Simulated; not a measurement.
Cost and result for the atomization energy of `CB(C#N)C#N` (9 atoms, 8 bonds).

```xyz
9

C    -0.6449   -0.5523   -0.8649
B     0.1547    0.1911    0.2266
C    -0.3376    0.2546    1.6762
N    -0.7383    0.2870    2.7563
C     1.5034    0.8514   -0.0777
N     2.5127    1.3416   -0.3407
H    -0.2869   -1.5947   -0.8356
H    -1.7164   -0.5912   -0.6671
H    -0.4467   -0.1875   -1.8730
```

Total charge 0; spin multiplicity 1. The structure was optimised at the PBE0-D4/def2-TZVP level. Program: an electronic-structure code. All runs use 2 threads of a server CPU on a shared host. Times are those of one run each, without the atoms' runs, and a repeat can differ threefold. Electronic energies, without spin–orbit coupling; frozen cores. CCSD(T)/CBS adds CCSD(T) − MP2 in def2-TZVPP to the MP2 limit, and its time is that of the two runs behind it. T1 = 0.014. B3LYP takes the VWN-RPA correlation (the form of Gaussian; ORCA's B3LYP/G).

CCSD(T)/CBS is a level of theory with its own doubt, some kJ/mol a heavy atom from the limit and from the frozen cores, so smaller differences don't rank the functionals.

```csv
level,functions,wall time
revPBE-D4/def2-TZVPP,228,3.1 s
BLYP-D4/def2-TZVPP,228,3.8 s
PBE-D4/def2-TZVPP (with forces),228,4 s
CAM-B3LYP-D4/def2-TZVPP,228,7 s
r2SCAN-D4/def2-TZVPP (with forces),228,7.5 s
B3LYP-D4/def2-TZVPP (with forces),228,7.5 s
CCSD(T)/def2-SVP,99,9 s
B2PLYP/def2-TZVPP,228,9.5 s
B97M-V/def2-TZVPP,228,12 s
ωB97M-V/def2-TZVPP (with forces),228,16 s
MP2/def2-QZVPP,432,30 s
CCSD(T)/def2-TZVPP,228,2.1 min
CCSD(T)/CBS(def2),–,2.6 min
```

(1) What atomization energy does each give, and how far from CCSD(T)/CBS? (Best estimate.)

Results:

(1) The program gave:
```tsv
level	atomization (kcal/mol)	difference from CCSD(T)/CBS	per bond
revPBE-D4/def2-TZVPP	1025.2	20.5	2.6
BLYP-D4/def2-TZVPP	1029.6	24.9	3.1
PBE-D4/def2-TZVPP (with forces)	1056.1	51.4	6.4
CAM-B3LYP-D4/def2-TZVPP	1016.8	12.1	1.5
r2SCAN-D4/def2-TZVPP (with forces)	1011.8	7.1	0.9
B3LYP-D4/def2-TZVPP (with forces)	1016.9	12.2	1.5
CCSD(T)/def2-SVP	960.9	-43.8	-5.5
B2PLYP/def2-TZVPP	1010.0	5.3	0.7
B97M-V/def2-TZVPP	1014.8	10.1	1.3
ωB97M-V/def2-TZVPP (with forces)	1016.6	11.9	1.5
MP2/def2-QZVPP	1030.9	26.2	3.3
CCSD(T)/def2-TZVPP	977.4	-27.3	-3.4
CCSD(T)/CBS(def2)	1004.7	0.0	0.0
```

In def2-TZVPP, CCSD(T) changes the Hartree–Fock value by +273.8 kcal/mol (the triples alone add +23.1 kcal/mol) and MP2 changes it by +311.2 kcal/mol; breaking electron pairs costs correlation energy, which Hartree–Fock lacks. From r2SCAN to r2SCAN0 (25 % exact exchange), in def2-TZVPP and without D4, the atomization energy moves by −27.5 kcal/mol: exact exchange takes away binding that semilocal exchange gives to molecules. At CCSD(T), def2-SVP lies −43.8 kcal/mol from the extrapolated value and def2-TZVPP −27.3 kcal/mol: correlation converges slowly with the basis, and small sets miss more of it in the bonded molecule than in its fragments.
